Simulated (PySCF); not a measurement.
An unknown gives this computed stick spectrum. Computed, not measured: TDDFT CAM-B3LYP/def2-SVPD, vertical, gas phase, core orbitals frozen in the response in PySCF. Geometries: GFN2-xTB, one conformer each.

```json
{"state": "S1", "E (eV)": "6.26", "f": "0.032", "main configurations (H = HOMO, L = LUMO)": "H→L (89%)"}
{"state": "S2", "E (eV)": "6.69", "f": "0.018", "main configurations (H = HOMO, L = LUMO)": "H→L+2 (65%), H-3→L (10%)"}
{"state": "S3", "E (eV)": "6.95", "f": "0.0035", "main configurations (H = HOMO, L = LUMO)": "H→L+1 (41%), H→L+4 (14%), H-3→L (9%)"}
{"state": "S4", "E (eV)": "7.09", "f": "0.0007", "main configurations (H = HOMO, L = LUMO)": "H-1→L (85%)"}
{"state": "S5", "E (eV)": "7.20", "f": "0.0067", "main configurations (H = HOMO, L = LUMO)": "H→L+1 (29%), H-2→L (17%), H→L+3 (10%)"}
{"state": "S6", "E (eV)": "7.24", "f": "0.0096", "main configurations (H = HOMO, L = LUMO)": "H-4→L (30%), H-4→L+2 (20%), H-4→L+3 (16%)"}
{"state": "S7", "E (eV)": "7.31", "f": "0.153", "main configurations (H = HOMO, L = LUMO)": "H-2→L (54%), H→L+1 (8%)"}
{"state": "S8", "E (eV)": "7.41", "f": "0.0005", "main configurations (H = HOMO, L = LUMO)": "H-1→L+2 (49%), H-1→L+4 (15%), H-1→L+1 (13%)"}
```

Question: Which structure fits?
A. `CCN(C)N[SiH3]`
B. `C[C@@H]1[SiH2]C[Si@H]1CCl`
C. `N#C[SiH2]CCN[SiH3]`
D. `CNN[SiH](C)C`

Answer: B. Its S1, at 6.26 eV, is the highest among the candidates; the nearest of the others has S1 at 5.97 eV. S1 is HOMO→LUMO (89%). Löwdin shares by element: HOMO carbon 27% or more, silicon 23%, chlorine 18% (atoms not listed hold the other 32%); LUMO silicon 26%, chlorine 11%, carbon 9% or more (atoms not listed hold the other 54%). At the same level the other candidates give, for their lowest levels:
- `N#C[SiH2]CCN[SiH3]`: 5.97 eV (f 0.006); 6.64 eV (f 0.002); 6.72 eV (f 0.019); 7.09 eV (f 0.003); 7.21 eV (f 0.001); T1 5.70 eV; HOMO -8.50, LUMO 0.45 eV
- `CCN(C)N[SiH3]`: 5.93 eV (f 0.015); 6.31 eV (f 0.009); 6.88 eV (f 0.018); 6.91 eV (f 0.015); 7.10 eV (f 0.008); T1 5.73 eV; HOMO -7.75, LUMO 1.13 eV
- `CNN[SiH](C)C`: 5.84 eV (f 0.006); 6.28 eV (f 0.007); 6.87 eV (f 0.025); 6.97 eV (f 0.008); 7.06 eV (f 0.016); T1 5.65 eV; HOMO -7.62, LUMO 1.22 eV

The values belong to the conformer `[CH3:1][C@@H:2]1[SiH2:3][CH2:4][Si@H:5]1[CH2:6][Cl:7]`: C4–Si5–C6–Cl7 -74°.
Triplets come from the Tamm–Dancoff approximation.

Without π bonds the low states are Rydberg-like; a valence basis with one diffuse set may place them up to an eV too high.

Run times: 4 timed runs behind this (TDDFT CAM-B3LYP/def2-SVPD; inputs of 17 to 18 atoms) took 38 s to 2.1 min of wall time each, on one thread of various AMD EPYC and Arm Neoverse processors. The hosts were shared with other jobs, which can slow a run.
